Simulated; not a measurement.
## Ligand exchange: BH(CH3)Cl + C2H3IO → BH(CH3)I + C2H3ClO

Species: BH(CH3)Cl, singlet; C2H3IO (acetyl iodide) `CC(=O)I`, singlet; BH(CH3)I, singlet; C2H3ClO (acetyl chloride) `CC(=O)Cl`, singlet. The partners trade Cl for I: B–Cl and C–I bonds give way to B–I and C–Cl.

Shapes, held fixed at every level: PBE0-D4/def2-TZVP. Programs: an electronic-structure code. The zero-point and thermal change to 298 K, harmonic and unscaled (PBE0-D4/def2-TZVP), is -0.2 kJ/mol.

(1) Estimate ΔH(298 K) of this reaction.

Results:

(1) The highest level, CCSD(T)/def2-TZVPP, gives ΔH(298 K) = +27.6 kJ/mol; the levels span +27.3 to +33.8. The column of differences is taken from that level and isn't an error. No measured value is set beside it here. For atoms past krypton def2 sets carry core potentials with scalar relativity. Correlated rows may include outer-core shells of I, which these sets cover unevenly. Core time is wall time times threads, on shared x86 and Arm servers, and rough.

```csv
level,kind,ΔH(298 K) (kJ/mol),less CCSD(T)/def2-TZVPP,core time (sum over the molecules)
PBE-D4/def2-TZVPP,GGA,+31.1,+3.5,18 s
r2SCAN-D4/def2-TZVPP,meta-GGA,+31.2,+3.6,32 s
B3LYP-D4/def2-TZVPP,global hybrid,+33.8,+6.2,25 s
r2SCAN0-D4/def2-TZVPP,global hybrid,+27.3,-0.3,31 s
wB97M-V/def2-TZVPP,range-separated hybrid,+27.3,-0.3,71 s
CCSD(T)/def2-SVP,coupled cluster or CI,+31.0,+3.4,23 s
CCSD(T)/def2-TZVPP,coupled cluster or CI,+27.6,0.0,7.5 min
```

Run times: 32 timed runs behind this (inputs of 7 atoms) needed 1.1 to 68 s of wall time each (median 2.8 s), on 2 to 4 threads of Arm Neoverse V1 (where recorded). Among them: CCSD(T)/def2-SVP single point (4 runs), 1.1 to 3 s each; PBE0-D4/def2-TZVP vibrational analysis (4 runs), 40 to 61 s each. This isn't a like-for-like benchmark. Some hosts were shared with other jobs. The program was a development build.
